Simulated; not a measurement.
Relaxation path of GeF3(OH) (start shape: square pyramidal with the centre at the apex). Method: B3LYP (VWN5)-D3(BJ)/def2-TZVP, restricted as run.

```xyz
6

Ge    -0.4299     0.0000     0.5571
O      1.3219     0.0000    -0.2598
H      2.0650     0.0000     0.3637
F     -0.4299     1.6671    -0.2203
F     -2.0970     0.0000    -0.2203
F     -0.4299    -1.6671    -0.2203
```
Charge 0, spin multiplicity 1.

Energy above the end point at the optimiser's evaluations (trial steps that it rejected included):

| evaluation | kcal/mol |
|---|---|
| 1 | 118.72 |
| 2 | 83.91 |
| 3 | 60.33 |
| 4 | 50.47 |
| 5 | 45.84 |
| 6 | 39.25 |
| 7 | 30.31 |
| 8 | 20.58 |
| 9 | 9.91 |
| 10 | 3.16 |
| 11 | 0.37 |
| 12 | 0.12 |
| 13 | 0.01 |
| 14 | 0.00 |
| 15 | 0.00 |
| 16 | 0.00 |

Distances along the way (Å):

```csv
evaluation,Ge1–O2,Ge1–F4,Ge1–F6
1,1.93,1.84,1.84
4,1.76,1.74,1.74
7,1.77,1.73,1.73
10,1.74,1.72,1.72
13,1.74,1.71,1.71
16,1.74,1.71,1.71
```

Outcome: the intended bonds are there, in a shape that is tetrahedral; first-order saddle, 78i cm⁻¹ (Cs). The symmetry of the start probably held the run here. Following the imaginary mode down leads 0.10 kcal/mol lower, to a minimum (same bonds, tetrahedral; Cs).
